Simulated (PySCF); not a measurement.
## Gas-phase XPS of `CCC[P@H](=S)CSC`, computed

Compound: C₅H₁₃PS₂.
Structure used (PBE0-D3(BJ)/def2-SVP), in Å, numbered top down from 1:
```
atom  x, y, z in Å
C1    -2.507    1.280   -0.482
C2    -2.458    0.021    0.370
C3    -1.050   -0.406    0.768
P4     0.023   -0.805   -0.659
S5    -0.730   -2.018   -1.982
C6     1.595   -1.388    0.095
S7     2.429   -0.186    1.157
C8     3.300    0.795   -0.084
H9    -3.546    1.590   -0.666
H10   -1.988    2.123    0.004
H11   -2.043    1.112   -1.467
H12   -3.045    0.164    1.292
H13   -2.928   -0.812   -0.179
H14   -1.082   -1.325    1.377
H15   -0.525    0.366    1.357
H16    0.404    0.482   -1.140
H17    1.347   -2.269    0.708
H18    2.251   -1.736   -0.719
H19    3.851    1.571    0.465
H20    2.611    1.287   -0.786
H21    4.020    0.177   -0.641
```

The calculation used delta-SCF UKS SCAN, pcX-2 on the ionised atom, pcseg-1 elsewhere, spin-free X2C in PySCF 2.14.0. Binding energies are ΔSCF values: E(core-ionised, relaxed orbitals) − E(ground state) at a fixed geometry, referred to the vacuum level.

Q: Give the core binding energies atom by atom.

A: 
| atom(s) | environment | level | binding energy (eV) | 2p1/2 (eV) | above the level's lowest (eV) | count |
| --- | --- | --- | --- | --- | --- | --- |
| P4 | phosphorus bonded to 2 C, S and H | P 2p3/2 | 137.70 | 138.58 | 0.00 | 1 |
| C1 | methyl carbon | C 1s | 290.67 | – | 0.00 | 1 |
| C3 | sp3 carbon bound to phosphorus | C 1s | 290.70 | – | +0.03 | 1 |
| C2 | chain CH2 carbon | C 1s | 290.80 | – | +0.13 | 1 |
| C6 | sp3 carbon bound to sulfur | C 1s | 291.35 | – | +0.68 | 1 |
| C8 | S-methyl carbon | C 1s | 291.58 | – | +0.91 | 1 |
| P4 | phosphorus bonded to 2 C, S and H | P 1s | 2151.52 | – | 0.00 | 1 |
| S5 | sulfur bonded to P | S 1s | 2475.12 | – | 0.00 | 1 |
| S7 | sulfide sulfur | S 1s | 2477.28 | – | +2.16 | 1 |

The listed C 1s values span 0.91 eV, from C1 (bonded to C and 3 H) to C8 (bonded to S and 3 H). Summing the Pauling electronegativity differences to the bonded atoms, each weighted by its formal bond order, gives -1.05 for the lowest site and -1.02 for the highest; the largest sum, -0.70, belongs to C2, 0.78 eV below the top. The smallest sum, -1.06, belongs to C3, 0.03 eV above the lowest. The values 290.67 and 290.70 eV lie too close for their order to be trusted.

The listed S 1s values span 2.16 eV, from S5 (bonded to P (double bond)) to S7 (bonded to 2 C).

Q: Express the binding energy of S 1s of S5 in atomic units and per mole.

A: 2475.12 eV = 90.9590 Eh = 238813 kJ/mol.

Not every level is listed. Spin–orbit and ligand-field terms were added within each 2p shell after the spin-free SCF. 2p1/2 minus 2p3/2 (ligand field included): P 0.89 eV. The structure is a single PBE0-D3(BJ)/def2-SVP conformer in the gas phase; no vibrational or solvent corrections.

Time: 4.1 min of wall time; peak memory 0.67 GiB. Hardware: one thread, Arm Neoverse V2 (aarch64), shared host with 192 logical CPUs at a one-minute load of 242.
